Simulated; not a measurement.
Computed with an electronic-structure code on PBE0-D4/def2-TZVP structures; ΔE is electronic, products minus reactants. CCSD(T)/CBS is the MP2 limit (def2-TZVPP, def2-QZVPP) plus CCSD(T) − MP2 in def2-TZVPP, frozen cores. This one scheme is used for every species. DFT in def2-TZVPP. One conformer a species, not always the lowest.

Reaction (formal exchange of groups at the Si–O bond): `CO[SiH2]P` + `C#C` → `C#C[SiH2]P` + CH₃OH

`CO[SiH2]P`:

Z-matrix (Å, degrees):
```
C
O 1 1.410
H 1 1.096 2 111.6
H 1 1.091 2 108.1 3 119.4
H 1 1.096 2 111.3 3 -121.4
Si 2 1.642 1 123.0 3 60.2
P 6 2.257 2 110.6 1 -61.6
H 6 1.482 2 105.4 1 174.8
H 6 1.492 2 110.9 1 55.5
H 7 1.420 6 94.4 2 -86.4
H 7 1.421 6 91.9 2 179.6
```

`C#C`:

Cartesian coordinates in Å:
```
C 0.303 0.192 0.479
C -0.303 -0.192 -0.479
H 0.842 0.532 1.332
H -0.842 -0.532 -1.332
```

`C#C[SiH2]P`:

Cartesian coordinates in Å:
```
C 1.291 -2.096 0.632
C 0.446 -1.277 0.368
Si -0.792 -0.003 -0.039
P 0.200 2.010 0.159
H 2.034 -2.824 0.868
H -1.905 -0.073 0.941
H -1.323 -0.276 -1.399
H 0.930 1.857 -1.051
H -0.879 2.682 -0.479
```

CH₃OH:

```xyz
6

C    -0.326   -0.056   -0.133
O     0.734   -0.159    0.790
H    -1.158   -0.633    0.271
H    -0.068   -0.472   -1.114
H    -0.663    0.979   -0.268
H     1.481    0.341    0.454
```

Question: Is it downhill or uphill in electronic energy at CCSD(T)/CBS, and by how much? (Best estimate.)

Answer: Computed: Uphill: ΔE = +52.5 kJ/mol.

Question: What do these levels give: r2SCAN, HF/def2-TZVPP, SCS-MP2/def2-TZVPP, CCSD(T)/def2-TZVPP, HF/def2-QZVPP, MP2/CBS(def2)? (Estimate.)

Answer: the program gave: r2SCAN 50.0, HF/def2-TZVPP 59.8, SCS-MP2/def2-TZVPP 52.4, CCSD(T)/def2-TZVPP 52.0, HF/def2-QZVPP 60.9, MP2/CBS(def2) 51.4 kJ/mol.

Largest T1 diagnostic among the species: 0.014.

In def2-TZVPP, CCSD(T) changes the Hartree–Fock value by −7.8 kJ/mol (the triples alone add −1.6 kJ/mol) and MP2 changes it by −8.8 kJ/mol.

Wall-clock times of runs on species here (4 to 11 atoms): PBE0-D4/def2-TZVPP single point (4 runs), 0.4 to 4.2 s each on 2 to 4 threads; MP2/def2-QZVPP single point (2 runs), 21 to 26 s each on 2 to 4 threads; PBE0-D4/def2-TZVP vibrational analysis (3 runs), 6 s to 2.7 min each on 2 threads; CCSD(T)/def2-QZVPP single point (2 runs), 10 to 87 s each on 2 threads. They ran on Arm Neoverse V1 or Intel Xeon Platinum 8259CL (where recorded). Some hosts were shared, so the times are rough. The program was a development build.
